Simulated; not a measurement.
A set of 12 reactions (ligand exchange), with CCSD(T)/CBS values in kJ/mol:

```json
{"reaction": "`N[SiH](F)[SiH2][SiH3]` + PH₃ → `N[SiH](F)P` + `[SiH3][SiH3]`", "ΔE": "-24.5"}
{"reaction": "`C[Si](F)(F)[O][AlH2]` + `OP[SiH3]` → `O[P]([AlH2])[SiH3]` + `C[Si](O)(F)F`", "ΔE": "121.9"}
{"reaction": "`[OH][Cd][O][SiH3]` + `[SiH3][AlH][SH]` → `[SiH3][AlH][S][SiH3]` + `[OH][Cd][OH]`", "ΔE": "43.3"}
{"reaction": "`C#CO[SiH2]F` + `BCS` → `BCS[SiH2]F` + `C#CO`", "ΔE": "37.1"}
{"reaction": "`[PH2][GeH2][SH]` + `[OH][AlH2]` → `[AlH2][O]P` + `[SH][GeH3]`", "ΔE": "41.9"}
{"reaction": "`OB(Cl)Cl` + CH₃OH → `COB(Cl)Cl` + H₂O", "ΔE": "-9.7"}
{"reaction": "`OB(O)O` + `[SiH3][TeH]` → `OB(O)[Te][SiH3]` + H₂O", "ΔE": "79.1"}
{"reaction": "`C[SiH](N)[AlH][Cl]` + `O[SiH3]` → `C[SiH](N)O[SiH3]` + `[AlH2][Cl]`", "ΔE": "-139.9"}
{"reaction": "`CB[SiH2][AlH2]` + NH₃ → `[NH2][AlH2]` + `CB[SiH3]`", "ΔE": "-81.8"}
{"reaction": "`C[S][GeH3]` + `CC=N` → `C/C=[N]\\[GeH3]` + CH₃SH", "ΔE": "52.0"}
{"reaction": "`Cl[SiH2][SiH]1CC1` + `O[SiH](O)S` → `O[SiH](O)S[SiH2]Cl` + `C1C[SiH2]1`", "ΔE": "-61.5"}
{"reaction": "`[SiH3][SiH2][GeH2][GeH2][SiH2][GeH3]` + `BO[SiH2]S` → `BO[SiH2]S[SiH3]` + `[SiH3][GeH2][GeH2][SiH2][GeH3]`", "ΔE": "-51.9"}
```

Calculated with an electronic-structure code (gas phase, PBE0-D4/def2-TZVP geometries, no zero-point term in ΔE). CCSD(T)/CBS is the MP2 limit (def2-TZVPP, def2-QZVPP) plus CCSD(T) − MP2 in def2-TZVPP, frozen cores. This one scheme is used for every species. Functionals use def2-TZVPP. B3LYP here is the variant with VWN-RPA as its local correlation; programs differ in this. Elements past krypton have def2 core potentials. For Cd, Ge, Te outer-core shells are correlated without core-valence functions, which leaves a few kJ/mol of doubt a bond. Scalar relativity is left out up to krypton. Each species was taken in one conformer, which may not be the lowest.

Give the mean, mean absolute and largest difference (level minus CCSD(T)/CBS, kJ/mol) for: PBE-D4, B3LYP-D4, ωB97M-V, B2PLYP, PBE, B3LYP, MP2/def2-TZVPP, SCS-MP2/def2-TZVPP, CCSD(T)/def2-TZVPP, HF/def2-QZVPP, MP2/def2-QZVPP, HF/CBS(def2), MP2/CBS(def2), CCSD/CBS(def2). (Best estimate.)

Computed: 
```tsv
level	mean	mean absolute	largest
PBE-D4	2.5	12.7	26.6
B3LYP-D4	1.2	2.8	8.6
ωB97M-V	-0.8	4.1	9.9
B2PLYP	1.6	4.9	12.6
PBE	3.9	11.5	28.6
B3LYP	3.4	6.0	19.2
MP2/def2-TZVPP	-1.5	3.9	-7.9
SCS-MP2/def2-TZVPP	-0.2	6.6	-12.0
CCSD(T)/def2-TZVPP	2.4	2.8	8.0
HF/def2-QZVPP	2.4	20.0	41.3
MP2/def2-QZVPP	-3.0	4.3	-8.2
HF/CBS(def2)	2.3	20.2	41.3
MP2/CBS(def2)	-3.9	5.0	-9.6
CCSD/CBS(def2)	0.7	2.9	6.9
```

The largest T1 diagnostic in the set is 0.017, for `[OH][Cd][OH]` (customary mark 0.02).

CCSD(T)/CBS is a level of theory with its own doubt, and the functionals carry their triple-zeta basis error, so these figures describe this set and don't rank the functionals.

Wall-clock times of runs on species here (3 to 20 atoms): PBE-D4/def2-TZVPP single point (47 runs), 0.25 to 14 s each on 2 to 6 threads, plus one NVIDIA H100 GPU for 3 of the runs; B97M-V/def2-TZVPP single point (39 runs), 0.55 to 25 s each on 2 to 6 threads, plus one NVIDIA H100 GPU for 2 of the runs; MP2/def2-QZVPP single point (36 runs), 1.9 to 58 s each on 2 to 6 threads, plus one NVIDIA H100 GPU for 4 of the runs; PBE0-D4/def2-TZVP vibrational analysis (37 runs), 0.8 s to 4.4 min each on 2 to 4 threads, plus one NVIDIA H100 GPU for one of the runs. They ran on various AMD EPYC, Arm Neoverse and Intel Xeon processors (where recorded). Some hosts and some GPUs were shared with other jobs. The program was a development build.
